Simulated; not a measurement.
HfCp(SMe)3 (C8H14HfS3). Charge 0, multiplicity 1. Geometry r2SCAN-D4/def2-SVP.

```xyz
26

Hf    0.5807    0.2527    0.1975
C    -1.9356   -0.0327    0.0929
C    -1.3822   -1.3198    0.3257
C    -0.6426   -1.6954   -0.8320
C    -0.7337   -0.6386   -1.7745
C    -1.5281    0.3923   -1.2005
H    -2.5503    0.5352    0.7929
H    -1.5125   -1.9222    1.2248
H    -0.0960   -2.6315   -0.9600
H    -0.2764   -0.6153   -2.7636
H    -1.7781    1.3420   -1.6755
S     1.7160   -0.9445    2.0012
C     0.4746   -1.3920    3.2747
H     0.9904   -1.4151    4.2449
H     0.0625   -2.3917    3.0734
H    -0.3400   -0.6559    3.3315
S     0.2335    2.4348    1.2431
C    -0.9851    3.4416    0.3188
H    -0.6693    3.5874   -0.7235
H    -1.0426    4.4235    0.8087
H    -1.9825    2.9784    0.3436
S     2.4428    0.6461   -1.3366
C     2.6855   -0.8672   -2.3427
H     3.7657   -0.9834   -2.5121
H     2.1862   -0.7580   -3.3172
H     2.3170   -1.7708   -1.8356
```

In the def2 sets Hf takes a core potential; there is no spin–orbit coupling. B3LYP takes the VWN-RPA correlation. Single mean-field runs in def2-TZVP are fitted with def2-universal-jkfit.

Q: Estimate the orbital energies around the gap (eV) with PBE-D4/def2-SVP, r2SCAN-D4/def2-TZVP, B3LYP-D4/def2-TZVP, PBE0-D4/def2-SVP, PBE0-D4/def2-TZVP.

A: 
| orbital | PBE-D4/def2-SVP | r2SCAN-D4/def2-TZVP | B3LYP-D4/def2-TZVP | PBE0-D4/def2-SVP | PBE0-D4/def2-TZVP |
| --- | --- | --- | --- | --- | --- |
| HOMO−13 | -9.96 | -10.38 | -11.31 | -11.63 | -11.57 |
| HOMO−12 | -9.67 | -10.04 | -10.99 | -11.33 | -11.26 |
| HOMO−11 | -9.65 | -10.02 | -10.97 | -11.31 | -11.24 |
| HOMO−10 | -9.03 | -9.33 | -10.01 | -10.37 | -10.29 |
| HOMO−9 | -8.94 | -9.24 | -9.91 | -10.28 | -10.19 |
| HOMO−8 | -8.90 | -9.19 | -9.87 | -10.23 | -10.15 |
| HOMO−7 | -6.90 | -7.11 | -7.76 | -8.11 | -8.03 |
| HOMO−6 | -6.87 | -7.08 | -7.72 | -8.07 | -7.99 |
| HOMO−5 | -6.52 | -6.77 | -7.47 | -7.75 | -7.72 |
| HOMO−4 | -6.23 | -6.51 | -7.20 | -7.47 | -7.44 |
| HOMO−3 | -6.20 | -6.48 | -7.16 | -7.43 | -7.40 |
| HOMO−2 | -5.64 | -5.90 | -6.54 | -6.78 | -6.77 |
| HOMO−1 | -5.61 | -5.87 | -6.52 | -6.75 | -6.74 |
| HOMO | -5.50 | -5.76 | -6.39 | -6.63 | -6.61 |
| LUMO | -2.17 | -2.09 | -1.62 | -1.46 | -1.45 |
| LUMO+1 | -2.08 | -2.00 | -1.54 | -1.37 | -1.37 |
| LUMO+2 | -1.65 | -1.56 | -1.11 | -0.90 | -0.92 |
| LUMO+3 | -0.46 | -0.32 | 0.12 | 0.38 | 0.34 |
| LUMO+4 | -0.34 | -0.18 | 0.25 | 0.51 | 0.48 |
| LUMO+5 | 0.13 | 0.42 | 0.28 | 0.87 | 0.53 |

Wall time of the runs with 26 atoms in the input: B3LYP-D4/def2-TZVP single point, 3.7 s; PBE-D4/def2-SVP single point, 4.8 s; PBE0-D4/def2-TZVP single point, 5.5 s; r2SCAN-D4/def2-TZVP single point, 6 s; PBE0-D4/def2-SVP single point, 8 s. They ran on one NVIDIA H100 GPU, with 2 threads of AMD EPYC 7R13. Launch command: `dft run in.yaml --threads 2 --pin off --events-out ev --progress --plain --max-ram 31744MiB --backend cuda --devices 0, --max-vram 18GiB`. The times give a sense of scale, and aren't a controlled comparison. The hosts and some GPUs were shared with other jobs. The program was a development build.
